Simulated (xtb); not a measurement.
C₃H₁₂AsGa, charge +1, doublet, at the geometry of the source list (GFN-xTB shapes and energies of metal compounds can be far from the true ones) (a state made from the parent by changing its charge; the spin is typed, not shown lowest); GFN0-xTB run with xtb 6.7.1.

Input for xtb:
```
$ xtb mol.xyz --gfn 0 --chrg 1 --uhf 1 --acc 0.0001 --json

# file mol.xyz
17

Ga    -0.54990000     0.39840000     0.51300000
C      0.12500000     2.23830000    -0.06980000
H      0.98540000     2.14620000    -0.74050000
H      0.44240000     2.84140000     0.78660000
H     -0.64780000     2.80210000    -0.60220000
C      0.22780000    -0.49340000     2.18020000
H      0.59520000     0.24510000     2.89970000
H      1.06950000    -1.14340000     1.91950000
H     -0.51690000    -1.11110000     2.69180000
C     -2.14280000    -0.44760000    -0.45040000
H     -2.88170000     0.30630000    -0.74000000
H     -2.65240000    -1.18480000     0.17830000
H     -1.82330000    -0.95790000    -1.36510000
As     1.53560000    -1.08990000    -1.39220000
H      2.21200000    -0.51120000    -2.59660000
H      1.19220000    -2.30060000    -2.20100000
H      2.82980000    -1.73790000    -1.01120000
```

Task: Write the output that xtb gives for this input, abridged.

Result: 
```
   ID    Z sym.   atoms
    1   31 Ga     1
    2    6 C      2, 6, 10
    3    1 H      3-5, 7-9, 11-13, 15-17
    4   33 As     14

           -------------------------------------------------
          |                Calculation Setup                |
           -------------------------------------------------

molecular fragmentation (1/2 indicates fragments):
11111111111112222
# atoms in fragment 1/2:    13     4
 fragment masses (1/2) :      114.83       77.95
CMA distance (Bohr)    :   6.152
constraining FC (au)   :  0.0500

           -------------------------------------------------
          |                 G F N 0 - x T B                 |
           -------------------------------------------------

          ...................................................
          :                      SETUP                      :
          :.................................................:
          :  # basis functions                  56          :
          :  # atomic orbitals                  54          :
          :  # shells                           36          :
          :  # electrons                        31          :
          :  electronic temp.          300.0000000     K    :
          :  accuracy                    0.0001000          :
          :  -> integral cutoff          0.6500000E+02      :
          :  -> integral neglect         0.1000000E-11      :
          ...................................................

         :::::::::::::::::::::::::::::::::::::::::::::::::::::
         ::                     SUMMARY                     ::
         :::::::::::::::::::::::::::::::::::::::::::::::::::::
         :: total energy             -14.946214389711 Eh    ::
         :: gradient norm              0.037176120561 Eh/a0 ::
         :: HOMO-LUMO gap              4.770593811331 eV    ::
         ::.................................................::
         :: H0 energy                -16.397674196229 Eh    ::
         :: repulsion energy           0.193344458648 Eh    ::
         :: electrostat energy         1.262306888177 Eh    ::
         :: -> Gsolv                   0.000000000000 Eh    ::
         ::    -> Gsasa                0.000000000000 Eh    ::
         ::    -> Gshift               0.000000000000 Eh    ::
         :: dispersion energy         -0.004191540307 Eh    ::
         :: short-range corr.          0.000000000000 Eh    ::
         :: add. restraining           0.000000000000 Eh    ::
         :: total charge               1.000000000000 e     ::
         :::::::::::::::::::::::::::::::::::::::::::::::::::::

           -------------------------------------------------
          |                Property Printout                |
           -------------------------------------------------

    * Orbital Energies and Occupations

         #    Occupation            Energy/Eh            Energy/eV
      -------------------------------------------------------------
         1        2.0000           -0.6400691             -17.4172
       ...           ...                  ...                  ...
         4        2.0000           -0.6195685             -16.8593
         5        2.0000           -0.5290908             -14.3973
         6        2.0000           -0.5288630             -14.3911
         7        2.0000           -0.5285037             -14.3813
         8        2.0000           -0.5260846             -14.3155
         9        2.0000           -0.5258778             -14.3099
        10        2.0000           -0.5237406             -14.2517
        11        2.0000           -0.4925807             -13.4038
        12        2.0000           -0.4922773             -13.3955
        13        2.0000           -0.4761496             -12.9567
        14        2.0000           -0.4517975             -12.2940
        15        1.5046           -0.4147234             -11.2852
        16        1.4954           -0.4146882             -11.2842 (HOMO)
[...]
        20                         -0.1546580              -4.2085
        21                         -0.1541373              -4.1943
        22                         -0.1363552              -3.7104
        23                         -0.1313618              -3.5745
        24                         -0.1263962              -3.4394
        25                         -0.1258344              -3.4241
        26                         -0.1074558              -2.9240
        27                         -0.1065279              -2.8988
       ...                                ...                  ...
        54                          1.7516223              47.6641
      -------------------------------------------------------------
                  HL-Gap            0.1753161 Eh            4.7706 eV
             Fermi-level            0.0000000 Eh            0.0000 eV

     #   Z          covCN         q      C6AA      α(0)
     1  31 Ga       2.814     0.639   236.759    33.696
     2   6 C        3.623    -0.519    37.040     8.864
     3   1 H        0.924     0.182     1.195     1.709
     4   1 H        0.924     0.194     1.130     1.663
     5   1 H        0.924     0.193     1.134     1.665
     6   6 C        3.623    -0.519    37.041     8.864
     7   1 H        0.924     0.194     1.131     1.663
     8   1 H        0.924     0.182     1.195     1.710
     9   1 H        0.924     0.193     1.133     1.665
    10   6 C        3.623    -0.519    37.046     8.865
    11   1 H        0.924     0.194     1.130     1.662
    12   1 H        0.924     0.193     1.136     1.667
    13   1 H        0.924     0.182     1.197     1.711
    14  33 As       3.176    -0.100   239.816    28.136
    15   1 H        0.972     0.104     1.746     2.065
    16   1 H        0.972     0.102     1.759     2.073
    17   1 H        0.972     0.105     1.738     2.060

 Mol. C6AA /au·bohr⁶  :       3867.030712
 Mol. C8AA /au·bohr⁸  :     194029.608892
 Mol. α(0) /au        :        109.735944

Wiberg/Mayer (AO) data.
largest (>0.10) Wiberg bond orders for each atom

 ---------------------------------------------------------------------------
     #   Z sym  total        # sym  WBO       # sym  WBO       # sym  WBO
 ---------------------------------------------------------------------------
     1  31 Ga   2.225 --     6 C    0.619     2 C    0.619    10 C    0.618
     2   6 C    3.559 --     4 H    0.956     5 H    0.956     3 H    0.955
                             1 Ga   0.619
     3   1 H    0.980 --     2 C    0.955
     4   1 H    0.982 --     2 C    0.956
     5   1 H    0.982 --     2 C    0.956
     6   6 C    3.559 --     9 H    0.956     7 H    0.956     8 H    0.955
                             1 Ga   0.619
     7   1 H    0.982 --     6 C    0.956
     8   1 H    0.980 --     6 C    0.955
     9   1 H    0.982 --     6 C    0.956
    10   6 C    3.558 --    12 H    0.956    11 H    0.956    13 H    0.955
                             1 Ga   0.618
    11   1 H    0.982 --    10 C    0.956
    12   1 H    0.982 --    10 C    0.956
    13   1 H    0.981 --    10 C    0.955
    14  33 As   2.935 --    16 H    0.958    15 H    0.957    17 H    0.956
    15   1 H    0.971 --    14 As   0.957
    16   1 H    0.971 --    14 As   0.958
    17   1 H    0.971 --    14 As   0.956
 ---------------------------------------------------------------------------

Topologies differ in total number of bonds
Writing topology from bond orders to xtbtopo.mol

 dipole moment from electron density (au)
     X       Y       Z
  -1.0275   0.7384   0.9611  total (Debye):    4.039

           -------------------------------------------------
          | TOTAL ENERGY              -14.946214389711 Eh   |
          | GRADIENT NORM               0.037176120561 Eh/α |
          | HOMO-LUMO GAP               4.770593811331 eV   |
           -------------------------------------------------

normal termination of xtb
```
